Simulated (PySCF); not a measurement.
C2H7NSi (SMILES CN(C)[SiH]), singlet, at a GFN2-xTB geometry; PySCF with CAMB3LYP/6-31G, TDA.

This input is right and runs as meant.

Here is a job for PySCF.
```python
from pyscf import gto, scf, dft, tdscf

mol = gto.M(
    atom='''
Si   -1.200601    0.245983    0.796325
H    -1.904151    1.083165   -0.221202
N     0.215217   -0.051973   -0.125875
C     1.281674   -0.850780    0.409531
C     0.507150    0.418173   -1.454439
H     1.465959   -1.730905   -0.219430
H     2.214846   -0.275623    0.460116
H     1.023684   -1.185963    1.411659
H     1.417227    1.031091   -1.457890
H     0.667893   -0.425060   -2.137842
H    -0.316516    1.018982   -1.833386
''',
    basis='6-31g',
    charge=0,
    spin=0,
    verbose=4,
)

mf = dft.RKS(mol)
mf.xc = 'camb3lyp'
mf.kernel()
td = mf.TDA()
td.nstates = 5
td.kernel()
td.analyze()
```

It converges to -424.48014 Eh.

Edit:
```diff
 td = mf.TDA()
-td.nstates = 5
+td.nstate = 5
 td.kernel()
```

**Question.** What happens when this is run?

**Answer.** td.nstate is no attribute, so the default of three states ran. The run ends without an error and gives excitation energies of 3.59, 5.75, 6.80 eV, where the correct input gives 3.59, 5.75, 6.80, 7.07, 7.35 eV.

Edit:
```diff
 mf.kernel()
-td = mf.TDA()
+td = mf.TDDFT_TDA()
 td.nstates = 5
```

**Question.** What does the program do after this edit?

**Answer.** The class name is misspelt. The run stops with an error: `AttributeError: 'RKS' object has no attribute 'TDDFT_TDA'`.

Edit:
```diff
 mf.xc = 'camb3lyp'
+mf.max_cycle = 2
 mf.kernel()
```

**Question.** Predict the outcome of the edited job.

**Answer.** The response ran on an unconverged SCF. The run doesn't converge: `WARN: Ground state SCF is not converged`.
